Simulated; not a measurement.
# Abstraction of Br: GeH(CH3)2Br + C2H5Si → GeH(CH3)2 + C2H5BrSi

Species: GeH(CH3)2Br, singlet; C2H5Si `C=C[SiH2]`, doublet; GeH(CH3)2, doublet; C2H5BrSi `C=C[SiH2]Br`, singlet. A radical takes Br: the energy is the difference in strength between the Ge–Br bond broken and the Si–Br bond made.

Shapes, held fixed at every level: PBE0-D4/def2-TZVP. Flexible molecules stand in one conformer, not always the lowest. Programs: an electronic-structure code. Electronic energies: no zero-point or thermal term.

Question: Estimate ΔE of this reaction.

Answer: B2PLYP/def2-TZVPP gives ΔE = -15.3 kJ/mol; the levels span -22.7 to -7.1. The median of the levels is -11.9. No measured value is set beside it here. Spin contamination: C2H5Si (⟨S²⟩ up to 0.90). Open shells run unrestricted. Relativity is left out for Br, Ge. Outer-core shells of Br, Ge are correlated, in sets that cover them unevenly. Core time is wall time times threads, on shared x86 and Arm servers, and rough.

```csv
level,kind,ΔE (kJ/mol),core time (sum over the molecules)
HF/def2-TZVPP,Hartree–Fock,-9.0,–
PBE-D4/def2-TZVPP,GGA,-8.3,40 s
r2SCAN-D4/def2-TZVPP,meta-GGA,-7.1,80 s
B3LYP-D4/def2-TZVPP,global hybrid,-11.9,74 s
wB97M-V/def2-TZVPP,range-separated hybrid,-22.7,3 min
wB97X-V/def2-TZVPP,range-separated hybrid,-14.8,2.2 min
B2PLYP/def2-TZVPP,double hybrid,-15.3,86 s
```

Cost: 31 timed runs behind this (inputs of 8 to 11 atoms) needed 1.8 s to 4.5 min of wall time each (median 9 s), on 2 to 4 threads of various AMD EPYC, Arm Neoverse and Intel Xeon processors (where recorded), plus one NVIDIA H100 GPU for one of the runs. Some hosts and some GPUs were shared, so the times are rough. The program was a development build.
